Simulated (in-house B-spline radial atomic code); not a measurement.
**One electron outside the [He] 2s2 2p6 core: the livermorium ion Lv¹⁰⁵⁺**

Computed with a B-spline radial code for spherical atoms, no-pair Dirac-Coulomb Hamiltonian, finite nucleus. Rungs: frozen-core Dirac-Hartree-Fock (DHF); Brueckner orbitals from the second-order correlation potential; the same with the Coulomb interaction screened by the core and the hole-particle interaction summed; Breit and QED terms from differences of relaxed Dirac-Fock atoms, where computed. Partial waves beyond l = 6 are extrapolated. The tables show a selection of states; those near core-excited levels, with erratic corrections or far from their DHF start are never shown.

The configuration is carried over from the isoelectronic series.

Command:
```bash
python run_mb.py task.json out
```
Settings (nuclear radius in fm, box in bohr, cutoff in hartree):
```
basis_form          2
Z                   116
core_configuration  [He] 2s2 2p6
rms_radius          6.12259
mass_number         293
speed_of_light      137.036
box_radius          1.992
lmax                6
intervals           55
virtual_cutoff      26912.0
```

Run time, properties included: 40 s on 1 thread of Arm Neoverse N1 (shared host).

Removal energies (eV):

```json
{"state": "3s1/2", "DHF": "22542.9", "second order": "22544.3", "screened": "22544.3", "Breit + QED": "-68.5", "final": "22475.7"}
{"state": "3p1/2", "DHF": "22246.3", "second order": "22248.3", "screened": "22248.3", "Breit + QED": "-73.5", "final": "22174.8"}
{"state": "3p3/2", "DHF": "18423.5", "second order": "18424.5", "screened": "18424.5", "Breit + QED": "-29.8", "final": "18394.7"}
{"state": "3d3/2", "DHF": "18086.3", "second order": "18087.9", "screened": "18087.9", "Breit + QED": "-21.7", "final": "18066.2"}
{"state": "3d5/2", "DHF": "17418", "second order": "17419", "screened": "17419", "Breit + QED": "-11.6", "final": "17407.5"}
{"state": "4s1/2", "DHF": "11917.2", "second order": "11917.9", "screened": "11917.9", "Breit + QED": "-25.9", "final": "11892"}
{"state": "4p1/2", "DHF": "11798.9", "second order": "11799.8", "screened": "11799.8", "Breit + QED": "-27.4", "final": "11772.4"}
{"state": "4p3/2", "DHF": "10250.1", "second order": "10250.7", "screened": "10250.7", "Breit + QED": "-12.1", "final": "10238.5"}
{"state": "4d3/2", "DHF": "10122.4", "second order": "10123", "screened": "10123", "Breit + QED": "-8.65", "final": "10114.3"}
{"state": "4d5/2", "DHF": "9833.31", "second order": "?", "screened": "?", "Breit + QED": "?", "final": "?"}
{"state": "4f5/2", "DHF": "9776.26", "second order": "9776.6", "screened": "9776.6", "Breit + QED": "-", "final": "-"}
{"state": "4f7/2", "DHF": "9650.8", "second order": "9651.09", "screened": "9651.09", "Breit + QED": "-", "final": "-"}
{"state": "5s1/2", "DHF": "7324.85", "second order": "7325.14", "screened": "7325.14", "Breit + QED": "-", "final": "-"}
{"state": "5p1/2", "DHF": "7267.12", "second order": "7267.53", "screened": "7267.52", "Breit + QED": "-", "final": "-"}
{"state": "5p3/2", "DHF": "6497.87", "second order": "6498.13", "screened": "6498.12", "Breit + QED": "-", "final": "-"}
{"state": "5d3/2", "DHF": "6435.55", "second order": "?", "screened": "?", "Breit + QED": "?", "final": "?"}
{"state": "5d5/2", "DHF": "6286.78", "second order": "6286.95", "screened": "6286.95", "Breit + QED": "-", "final": "-"}
{"state": "5f5/2", "DHF": "6258.16", "second order": "6258.35", "screened": "6258.35", "Breit + QED": "-", "final": "-"}
{"state": "5f7/2", "DHF": "6193.32", "second order": "6193.48", "screened": "6193.48", "Breit + QED": "-", "final": "-"}
{"state": "5g7/2", "DHF": "6189.71", "second order": "6189.77", "screened": "6189.77", "Breit + QED": "-", "final": "-"}
{"state": "5g9/2", "DHF": "6152.1", "second order": "6152.15", "screened": "6152.15", "Breit + QED": "-", "final": "-"}
```

(1) What does correlation do to 4d5/2?

(2) What does correlation do to 5d3/2?

Electric-dipole lines from 3s1/2 (reduced matrix elements in atomic units, length form, static core polarisation, sign of DHF taken positive):

| upper | DHF | + core polarisation | + Brueckner | λ (nm) | A (s⁻¹) |
| --- | --- | --- | --- | --- | --- |
| 3p1/2 | 0.07191 | 0.07149 | 0.07149 | 4.1203 | 7.4e+10 |

Magnetic hyperfine constants per unit nuclear g factor (MHz, nucleus as a uniformly magnetised ball; they apply to isotopes with nuclear spin):

```csv
state,DHF,+ core polarisation,+ Brueckner
3s1/2,9.338e+07,9.498e+07,9.501e+07
3p1/2,4.391e+07,4.46e+07,4.462e+07
3p3/2,1.138e+06,1.145e+06,1.146e+06
4s1/2,3.678e+07,3.736e+07,3.737e+07
4p1/2,1.771e+07,1.795e+07,1.796e+07
4p3/2,484900,482700,482800
```

Answers

(1) It adds 0.382 eV to the removal energy in second order and 0.3806 eV with screening; Breit and QED add -4.46 eV, for a final 9829.23 eV.

(2) It adds 0.2606 eV to the removal energy in second order and 0.2586 eV with screening, giving 6435.81 eV before Breit and QED terms, which weren't computed for this state.
